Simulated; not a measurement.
Reactions of CH$_{7}$FOSSi$_{2}$ (`CO[SiH2]S[SiH2]F`).

Isolated molecules relaxed with PBE0-D4/def2-TZVP; ΔE leaves out vibrations. CCSD(T)/CBS is the MP2 limit (def2-TZVPP, def2-QZVPP) plus CCSD(T) − MP2 in def2-TZVPP, frozen cores. This one scheme is used for every species. Functionals use def2-TZVPP. B3LYP here is the variant with VWN-RPA as its local correlation; programs differ in this. Each species was taken in one conformer, which may not be the lowest.

```json
{"reaction": "`CO[SiH2]S[SiH2]F` + CH₄ → `C[SiH2]S[SiH2]F` + CH₃OH", "B3LYP-D4 (eV)": "1.05", "PBE-D4 (eV)": "0.90", "ωB97M-V (eV)": "1.00", "B2PLYP (eV)": "1.03"}
{"reaction": "`CO[SiH2]S[SiH2]F` + `BC(=C)S` → `BC(=C)SC` + `O[SiH2]S[SiH2]F`", "B3LYP-D4 (eV)": "-0.46", "PBE-D4 (eV)": "-0.55", "ωB97M-V (eV)": "-0.50", "B2PLYP (eV)": "-0.51"}
{"reaction": "`CO[SiH2]S[SiH2]F` + `O=CO` → `O=CO[SiH2]F` + `CO[SiH2]S`", "B3LYP-D4 (eV)": "-0.19", "PBE-D4 (eV)": "-0.04", "ωB97M-V (eV)": "-0.20", "B2PLYP (eV)": "-0.28"}
{"reaction": "`CO[SiH2]S[SiH2]F` + `OB(O)[SiH3]` → `OB(O)[SiH2]F` + `CO[SiH2]S[SiH3]`", "B3LYP-D4 (eV)": "0.02", "PBE-D4 (eV)": "0.00", "ωB97M-V (eV)": "0.01", "B2PLYP (eV)": "0.00"}
{"reaction": "`CO[SiH2]S[SiH2]F` + `CN[SiH2]Cl` → `CN([SiH2]F)[SiH2]Cl` + `CO[SiH2]S`", "B3LYP-D4 (eV)": "0.02", "PBE-D4 (eV)": "0.09", "ωB97M-V (eV)": "0.00", "B2PLYP (eV)": "-0.02"}
{"reaction": "`CO[SiH2]S[SiH2]F` + `SS` → `F[SiH2]SS` + `CO[SiH2]S`", "B3LYP-D4 (eV)": "0.13", "PBE-D4 (eV)": "0.08", "ωB97M-V (eV)": "0.10", "B2PLYP (eV)": "0.07"}
{"reaction": "`CO[SiH2]S[SiH2]F` + HCl → `CO[SiH2]S[SiH2]Cl` + H–F", "B3LYP-D4 (eV)": "0.40", "PBE-D4 (eV)": "0.30", "ωB97M-V (eV)": "0.40", "B2PLYP (eV)": "0.45"}
{"reaction": "`CO[SiH2]S[SiH2]F` + NH₃ → `N[SiH2]S[SiH2]F` + CH₃OH", "B3LYP-D4 (eV)": "0.44", "PBE-D4 (eV)": "0.35", "ωB97M-V (eV)": "0.41", "B2PLYP (eV)": "0.40"}
{"reaction": "`CO[SiH2]S[SiH2]F` → `F[SiH2]S[SiH3]` + `C=O`", "B3LYP-D4 (eV)": "2.06", "PBE-D4 (eV)": "2.02", "ωB97M-V (eV)": "2.13", "B2PLYP (eV)": "1.98"}
{"reaction": "`CO[SiH2]S[SiH2]F` + `F[SiH](F)S` → `F[SiH2]S[SiH](F)F` + `CO[SiH2]S`", "B3LYP-D4 (eV)": "0.05", "PBE-D4 (eV)": "0.03", "ωB97M-V (eV)": "0.04", "B2PLYP (eV)": "0.02"}
```

Task: Give the CCSD(T)/CBS values in the same order. (Best estimate.)

Result: the program gave: 1.00, -0.55, -0.23, 0.01, -0.02, 0.09, 0.36, 0.41, 2.11, 0.04 eV.

Largest T1 diagnostic: 0.016, for `O=CO`.

Wall-clock times of runs on species here (2 to 13 atoms): PBE-D4/def2-TZVPP single point (26 runs), 0.2 to 10 s each on 2 to 4 threads, plus one NVIDIA H100 GPU for 3 of the runs; B97M-V/def2-TZVPP single point (21 runs), 0.45 to 15 s each on 2 to 4 threads; MP2/def2-QZVPP single point (16 runs), 3.5 to 37 s each on 2 to 4 threads, plus one NVIDIA H100 GPU for 3 of the runs; PBE0-D4/def2-TZVP vibrational analysis (21 runs), 1.2 s to 8.5 min each on 2 to 4 threads, plus one NVIDIA H100 GPU for one of the runs. They ran on various AMD EPYC, Arm Neoverse and Intel Xeon processors (where recorded). Some hosts and some GPUs were shared, so the times are rough. The program was a development build.
